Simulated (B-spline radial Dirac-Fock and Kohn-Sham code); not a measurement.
**Auger decay of the 3d3/2 hole in At³⁺**

System: the At³⁺ ion, [Xe] 4f14 5d10 6s2 6p2.

The run's input, task.json:

```json
{"items": [{
  "Z": 85,
  "q": 3,
  "cfg": [[1, 0, 2], [2, 0, 2], [2, 1, 6], [3, 0, 2], [3, 1, 6], [3, 2, 10], [4, 0, 2], [4, 1, 6], [4, 2, 10], [4, 3, 14], [5, 0, 2], [5, 1, 6], [5, 2, 10], [6, 0, 2], [6, 1, 2]],
  "A": 210,
  "rrms": 5.5391,
  "do": ["binding", "quiet", "decay"],
  "holes": ["K", "L1", "L2", "L3", "M1", "M2", "M3", "M4", "M5", "N1", "N2", "N3", "N4", "N5", "N6", "N7"]
}]}
```

Run with: `python xray_run.py task.json out`

Level of theory: one-electron (LDA, Dirac) transition rates at Dirac-Fock energies; a radial B-spline solver. Kinetic energies are configuration averages from the vacuum level; the two-hole energies are estimated from single-hole states.

```
transition  kinetic energy (eV)  width (meV)  share (%)
   M4-M5O4                20.80          150        5.2
   M4-M5O5                25.29         21.6        0.7
   M4-N1N4               1251.1         93.5        3.2
   M4-N2N4               1395.1         83.8        2.9
   M4-N3N4               1538.9          166        5.7
   M4-N1N6               1575.7         46.8        1.6
   M4-N2N6               1717.2         31.9        1.1
   M4-N4N4               1765.9          153        5.3
   M4-N4N5               1793.0          301       10.4
   M4-N3O4               2045.3         17.5        0.6
   M4-N4N6               2094.1          179        6.2
   M4-N4N7               2097.3          214        7.4
   M4-N4O1               2108.9         19.3        0.7
   M4-N5N6               2118.9          206        7.1
   M4-N4O2               2162.2         17.5        0.6
   M4-N4O3               2193.0         33.1        1.1
   M4-N4O4               2272.6         39.1        1.4
   M4-N4O5               2276.6         44.3        1.5
   M4-N5O4               2299.7         31.9        1.1
   M4-N6N6               2417.4          199        6.9
   M4-N6N7               2422.8          574       19.9
   M4-N6O4               2598.1         20.6        0.7
   M4-N6O5               2602.2         28.9        1.0
   M4-N7O4               2604.2         20.7        0.7
```

The listed channels hold 93 % of the non-radiative rate. Summed by principal shells, of 2.89 eV in all: MNN 81.7 %, MNO 11.3 %, MMO 5.9 %, MOO 0.5 %, MNP 0.3 %.

Values without a named source are computed, but for edge energies of neutral atoms, which are taken from tables.
